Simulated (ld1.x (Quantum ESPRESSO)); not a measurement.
**Debugging a pseudopotential input (Np (Z = 93), ld1.x (Quantum ESPRESSO) 7.5)**

Command:

```bash
ld1.x < Np.in > Np.out
```

Input:

```
&input
   title='Np', zed=93., rel=1, dft='PZ', iswitch=3, tr2=1e-20,
   config='[Rn] 5f4 6d1 7s1 7p1',
   nld=4, rlderiv=4.45, eminld=-2.0, emaxld=5.0, deld=0.02
 /
 &inputp
   pseudotype=2, tm=.true., lloc=-1, rcloc=4.05,
   nlcc=.false.,
   file_pseudopw='Np.UPF', file_wfcaegen='ae.wfc', file_wfcncgen='nc.wfc', file_beta='beta', file_chi='chi'
 /
4
7S  1  0   1.00   0.00  3.55  3.55  0.0
7P  2  1   1.00   0.00  4.10  4.10  0.0
6D  3  2   1.00   0.00  2.95  2.95  0.0
5F  4  3   4.00   0.00  1.80  1.80  0.0
 &test
   configts(1)='5f4 6d1 7s1 7p1'
 /
```

This is an input that runs to its end, with one change: threshold tr2=1e-20.

**Question.** How does the run end?

**Answer.** The program runs through. The occupied levels of the test differ from the all-electron ones by at most 0.00000 Ry (unchanged input: 0.00000 Ry). Messages: warning: convergence not achieved.

```
     eps = 7.3E-21  iter = 36

     Etot =  -57505.868921 Ry,  -28752.934460 Ha, -782407.205309 eV
     Etotps =   -20.254227 Ry,     -10.127114 Ha,    -275.572800 eV

     Ekin =      47.346146 Ry,      23.673073 Ha,     644.177140 eV
     Encl =     -43.400784 Ry,     -21.700392 Ha,    -590.497753 eV
     Ehrt =      19.072525 Ry,       9.536263 Ha,     259.494923 eV
     Ecxc =      -4.348079 Ry,      -2.174039 Ha,     -59.158624 eV
     Epseu=     -38.924036 Ry,     -19.462018 Ha,    -529.588485 eV

     ---------------------- End of pseudopotential test ----------------------
```

Of two timed runs behind this, the shorter took 1.8 s of wall time and the longer 3.9 s, on one thread (processor not recorded).
